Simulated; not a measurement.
CClF2, charge +1, singlet, geometry from GFN2-xTB (a state made from the parent by changing its charge); CCSD(T)/cc-pVDZ run with an electronic-structure code.

The program was given this input:
Input:
```yaml
crystal:
  periodic: [false, false, false]
  atoms:
    - {symbol: F, position_ang: [-1.13330522, -0.97686171, 0.02942727]}
    - {symbol: C, position_ang: [-0.35818438, 0.02660437, 0.00008232]}
    - {symbol: F, position_ang: [-0.97656473, 1.13357362, -0.02894239]}
    - {symbol: Cl, position_ang: [1.24340799, -0.09235491, -0.00028575]}
basis:
  gaussian:
    orbitals: cc-pVDZ
total_charge: 1
magnetization: {spin_polarized: false}
correlation: {method: ccsd_t}
```

Task: Write the output that the program gives for this input, abridged.

Result: 
```
Functional definition: HF
583 factors; integrals over basis functions are off by at most 1.3e-3 eV
mean field evaluation 1: about -18931.4671 eV, gradient 4.8e1 eV
mean field evaluation 2: about -18931.9585 eV, gradient 4.8e1 eV
mean field evaluation 4: about -18935.9160 eV, gradient 2.5e0 eV
mean field evaluation 8: about -18935.9754 eV, gradient 2.0e-1 eV
mean field evaluation 16: about -18931.4667 eV, gradient 4.8e1 eV
mean field -18935.97565244 eV, -695.8842699619 hartree, gradient 3.5e-6 eV, S^2 0.000000; 0 other end points of the search recorded, 0 dependent functions left out
8 core orbitals not correlated
reference -18935.97565244 eV, -695.8842699619 hartree; 12, 12 occupied and 40, 40 virtual orbitals, 583 factors
second order -17.20096134 eV of doubles, -0.00000000 eV of singles
cycle   1  -17.03171932 eV  change    1.7e-1 eV  update   1.1e-1
cycle   2  -17.48084019 eV  change   -4.5e-1 eV  update   3.5e-2
cycle   3  -17.59537003 eV  change   -1.1e-1 eV  update   1.9e-2
cycle   4  -17.58402804 eV  change    1.1e-2 eV  update   4.6e-3
cycle   5  -17.57892345 eV  change    5.1e-3 eV  update   1.6e-3
cycle   6  -17.57940396 eV  change   -4.8e-4 eV  update   5.1e-4
cycle   7  -17.57918899 eV  change    2.1e-4 eV  update   1.4e-4
cycle   8  -17.57912982 eV  change    5.9e-5 eV  update   6.9e-5
cycle   9  -17.57917065 eV  change   -4.1e-5 eV  update   3.0e-5
cycle  10  -17.57916617 eV  change    4.5e-6 eV  update   8.6e-6
perturbative correction -0.49998996 eV, -0.0183742922 hartree
Total energy: -18954.05480857 eV, -696.5486666952 hartree
```
